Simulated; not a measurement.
Reactions of CH₄Cl₂OSi (`CO[SiH](Cl)Cl`).

Program: an electronic-structure code. Geometries: PBE0-D4/def2-TZVP. ΔE: electronic, gas phase. CBS: MP2 limit from def2 TZ/QZ plus the TZ coupled-cluster correction, frozen cores. This one scheme is used for every species. DFT in def2-TZVPP. Elements past krypton have def2 core potentials. For I outer-core shells are correlated without core-valence functions, which leaves a few kJ/mol of doubt a bond. One conformer a species, not always the lowest.

```tsv
reaction	CCSD(T)/CBS(def2) (kJ/mol)
`CO[SiH](Cl)Cl` + `O[SiH3]` → `[SiH3]O[SiH](Cl)Cl` + CH₃OH	-14
`CO[SiH](Cl)Cl` + NH₃ → `CO[SiH](N)Cl` + HCl	?
`CO[SiH](Cl)Cl` + `O[SiH2]CC[SiH3]` → `[SiH3]C[SiH](Cl)Cl` + `COC[SiH2]O`	?
`CO[SiH](Cl)Cl` + `O[SiH2]S` → `O[SiH2]S[SiH](Cl)Cl` + CH₃OH	45
`CO[SiH](Cl)Cl` + `CC` → `CC[SiH](Cl)OC` + HCl	102
`CO[SiH](Cl)Cl` + `NC(N)O` → `COC(N)N` + `O[SiH](Cl)Cl`	-11
`CO[SiH](Cl)Cl` + HI → `Cl[SiH](Cl)I` + CH₃OH	34
```

(1) Fill in the missing values. (Best estimate.)

Largest T1 diagnostic: 0.011, for `O[SiH2]S`.

Results:

(1) The calculation gave: `CO[SiH](Cl)Cl` + NH₃ → `CO[SiH](N)Cl` + HCl: +40.3 kJ/mol; `CO[SiH](Cl)Cl` + `O[SiH2]CC[SiH3]` → `[SiH3]C[SiH](Cl)Cl` + `COC[SiH2]O`: +138.9 kJ/mol.

Wall times of runs on species here: PBE0-D4/def2-TZVP vibrational analysis (15 runs), 1.5 s to 4 min each. They ran on 2 to 4 threads of various AMD EPYC and Arm Neoverse processors (where recorded), plus one NVIDIA H100 GPU for one of the runs. Some shared hosts and GPUs; development build.
